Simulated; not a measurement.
Values are calculated unless marked as measured or tabulated.
How relativity changes the ionisation of the lawrencium ion Lr3+ ([Rn] 5f14) to Lr4+ ([Rn] 5f13). Spin-unpolarised spherical Kohn-Sham, LDA (Slater exchange, Perdew-Wang correlation), point nucleus unless stated (finite: rms radius 5.9465 fm), a radial shooting solver on a logarithmic mesh with Libxc functionals. A level marked "c x" has the speed of light scaled by that factor and shares open shells by 2j + 1; other Dirac levels either fill j = l - 1/2 first or share by 2j + 1.

level                               E(Lr3+) (hartree)  E(Lr4+) (hartree)  IE (eV)   HOMO  <r> HOMO (bohr)
non-rel.                                  -33550.1393        -33548.0595   56.596     5f           0.9192
scalar-rel.                               -37529.6320        -37527.9214   46.547     5f           0.9827
scalar-rel., finite nucleus               -37472.6602        -37470.9485   46.576     5f           0.9824
Dirac, 2j+1 shares                        -37765.5499        -37763.8588   46.019  5f7/2            1.002
Dirac, low j first                        -37765.5499        -37763.9029   44.818  5f7/2            1.002
Dirac, 2j+1 shares, finite nucleus        -37706.8118        -37705.1193   46.055  5f7/2            1.002
Dirac, c x 2                              -34351.7091        -34349.7255   53.977  5f7/2           0.9358
Dirac, c x 5                              -33671.2182        -33669.1537   56.179  5f7/2           0.9217
Dirac, c x 100                            -33550.4389        -33548.3591   56.595  5f7/2           0.9192

NIST Atomic Spectra Database: 43.6 eV (semi-empirical). The relativistic part of the total energy of Lr3+ is -4157 hartree (Dirac, 2j+1 shares, finite nucleus), 12 % of the non-relativistic value. Spin polarisation and multiplet splitting of open shells are left out at every level.

Beside tabulated values, note that relativity, absent from the non-relativistic runs, is large for the heavy elements, and spin-unpolarised runs miss the spin-polarisation part of the exchange energy of open shells, and scalar-relativistic runs lack spin-orbit coupling.

Time and hardware: 18 timed runs behind this needed 0.18 to 0.29 s of wall time each (median 0.27 s), on one thread (processor not recorded).
